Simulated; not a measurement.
`[F][Ge]([F])([Cl])[Br]` + `CNBBr` → `[F][Ge]([F])([Br])[Br]` + `CNBCl`  (redistribution)

Gas-phase electronic energies from the program, PBE0-D4/def2-TZVP geometries. CBS: MP2 limit from def2 TZ/QZ plus the TZ coupled-cluster correction, frozen cores. DFT in def2-TZVPP. For Br, Ge outer-core shells are correlated without core-valence functions, which leaves a few kJ/mol of doubt a bond. Scalar relativity is left out up to krypton. Each species was taken in one conformer, which may not be the lowest.

`[F][Ge]([F])([Cl])[Br]`:

```xyz
5

F    -1.708    0.346   -0.106
Ge   -0.050   -0.041    0.011
F     0.039   -1.743   -0.094
Cl    0.653    0.557    1.898
Br    1.066    0.882   -1.709
```

`CNBBr`:

```xyz
9

C    -0.223   -1.178    0.186
N    -0.167    0.256    0.361
B     0.399    1.154   -0.518
Br    0.371    3.042   -0.098
H    -1.256   -1.536    0.160
H     0.301   -1.698    0.993
H     0.254   -1.443   -0.758
H    -0.588    0.597    1.212
H     0.909    0.806   -1.536
```

`[F][Ge]([F])([Br])[Br]`:

Z-matrix (Å, degrees):
```
Ge
F 1 1.709
Br 1 2.253 2 109.2
Br 1 2.253 2 109.2 3 -125.7
F 1 1.709 2 105.4 3 117.2
```

`CNBCl`:

```xyz
9

C    -0.821   -0.869   -0.049
N     0.345   -0.066   -0.334
B     0.712    1.092    0.322
Cl    2.184    1.947   -0.169
H    -1.486   -0.930   -0.916
H    -0.544   -1.886    0.243
H    -1.374   -0.417    0.774
H     0.925   -0.407   -1.086
H     0.060    1.535    1.216
```

```json
{"level": "BLYP-D4", "ΔE (kJ/mol)": "-17.5", "difference from CCSD(T)/CBS": "-5.4"}
{"level": "B97M-V", "ΔE (kJ/mol)": "-14.4", "difference from CCSD(T)/CBS": "-2.3"}
{"level": "PBE0-D4", "ΔE (kJ/mol)": "-15.5", "difference from CCSD(T)/CBS": "-3.4"}
{"level": "revPBE", "ΔE (kJ/mol)": "-16.0", "difference from CCSD(T)/CBS": "-3.9"}
{"level": "r2SCAN", "ΔE (kJ/mol)": "-15.1", "difference from CCSD(T)/CBS": "-3.0"}
{"level": "CCSD/def2-SVP", "ΔE (kJ/mol)": "-15.3", "difference from CCSD(T)/CBS": "-3.2"}
{"level": "SCS-MP2/def2-TZVPP", "ΔE (kJ/mol)": "-11.5", "difference from CCSD(T)/CBS": "0.6"}
{"level": "HF/def2-QZVPP", "ΔE (kJ/mol)": "-13.0", "difference from CCSD(T)/CBS": "-0.9"}
{"level": "MP2/CBS(def2)", "ΔE (kJ/mol)": "-12.1", "difference from CCSD(T)/CBS": "0.0"}
{"level": "CCSD/CBS(def2)", "ΔE (kJ/mol)": "-12.2", "difference from CCSD(T)/CBS": "-0.1"}
{"level": "CCSD(T)/CBS", "ΔE (kJ/mol)": "-12.1", "difference from CCSD(T)/CBS": "0"}
```

Largest T1 diagnostic among the species: 0.011.

Leaving LDA and LC-ωPBE aside and taking each functional with its dispersion term where it has one, the values, not all of them listed here, spread over 4.3 kJ/mol, from BLYP-D4 to PBE-QIDH. At CCSD(T), def2-SVP lies −3.1 kJ/mol from the extrapolated value and def2-TZVPP +0.6 kJ/mol.

CCSD(T)/CBS has its own doubt, a few kJ/mol and more with outer-core shells, so smaller differences from it don't rank the levels.

Wall times of runs on species here (5 to 9 atoms): LC-wPBE/def2-TZVPP single point, 1.9 s on 4 threads; PBE0-D4/def2-TZVPP single point (4 runs), 2.1 to 4.6 s each on 2 to 4 threads; CCSD(T)/def2-SVP single point (4 runs), 2.5 to 20 s each on 2 to 4 threads; MP2/def2-QZVPP single point (4 runs), 9.5 to 36 s each on 2 to 4 threads; PBE0-D4/def2-TZVP relaxation (4 runs), 16 to 37 s each on 2 to 4 threads; PBE0-D4/def2-TZVP vibrational analysis (4 runs), 35 s to 2.3 min each on 2 to 4 threads. They ran on Arm Neoverse V1 or Arm Neoverse V2 (where recorded). Some hosts were shared, so the times are rough. The program was a development build.
